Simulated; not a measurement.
Basis sets compared for Ti(NMe2)4 (C₈H₂₄N₄Ti). Total charge 0; singlet. Geometry r2SCAN-D4/def2-SVP. The program on 2 threads of AMD EPYC 7R13 on a shared host and a share (18 GiB) of an NVIDIA H100 80GB HBM3; times are rough, and most runs start from earlier orbitals.

Cartesian coordinates in Å:
```
Ti 0.0000 0.0001 0.0000
N 0.1140 -1.8345 0.5226
C 1.3562 -2.2837 1.1097
C -0.9080 -2.8500 0.5004
H 1.2219 -2.6417 2.1545
H 2.0946 -1.4618 1.1341
H 1.8095 -3.1212 0.5370
H -1.8397 -2.4522 0.0682
H -0.6027 -3.7337 -0.1003
H -1.1441 -3.2240 1.5213
N 0.9799 0.2579 -1.6202
C 0.7324 1.4738 -2.3617
C 1.8921 -0.6398 -2.2822
H 1.6580 2.0725 -2.5022
H 0.0031 2.1119 -1.8303
H 0.3211 1.2713 -3.3754
H 2.0277 -1.5593 -1.6911
H 1.5237 -0.9386 -3.2886
H 2.8923 -0.1796 -2.4325
N 0.7391 1.1095 1.3692
C 0.3778 0.8097 2.7363
C 1.6989 2.1779 1.2526
H 1.2610 0.5307 3.3528
H -0.3326 -0.0360 2.7746
H -0.1069 1.6742 3.2389
H 1.9597 2.3504 0.1964
H 1.3108 3.1323 1.6690
H 2.6412 1.9510 1.7987
N -1.8329 0.4673 -0.2716
C -2.6829 1.3116 0.5290
C -2.4664 0.0006 -1.4842
H -3.0213 2.2111 -0.0314
H -2.1475 1.6604 1.4262
H -3.6000 0.7805 0.8633
H -1.7652 -0.6133 -2.0781
H -3.3603 -0.6252 -1.2737
H -2.8044 0.8400 -2.1315
```

The 6-31G sets use Cartesian d functions. Single mean-field runs in def2-TZVP are fitted with def2-universal-jkfit.

Binding counts from free atoms (Ti triplet, N quartet, C triplet, H doublet) in the same basis, without a counterpoise term.

```tsv
level	functions	energy (Eh)	HOMO (eV)	LUMO (eV)	binding per atom (eV)	wall time
HF/STO-3G	102	-1368.2198	-6.91	8.61	3.67	1.8 s
HF/6-31G	185	-1382.8566	-8.70	3.41	2.65	2.4 s
PBE-D4/def2-SVP	319	-1386.4690	-4.42	-1.32	4.14	3.6 s
PBE0-D4/def2-SVP	319	-1386.5421	-5.68	-0.40	4.05	5 s
```

(1) Estimate the rows for HF/def2-TZVP, PBE-D4/def2-TZVP (with forces), PBE0-D4/def2-TZVP (with forces).

## Answers

(1) 
| level | functions | energy (Eh) | HOMO (eV) | LUMO (eV) | binding per atom (eV) | wall time |
| --- | --- | --- | --- | --- | --- | --- |
| HF/def2-TZVP | 561 | -1383.3390 | -8.91 | 2.68 | 2.79 | 2.8 s |
| PBE-D4/def2-TZVP (with forces) | 561 | -1387.1657 | -4.57 | -1.48 | – | 4.8 s |
| PBE0-D4/def2-TZVP (with forces) | 561 | -1387.2256 | -5.79 | -0.50 | 4.00 | 6 s |
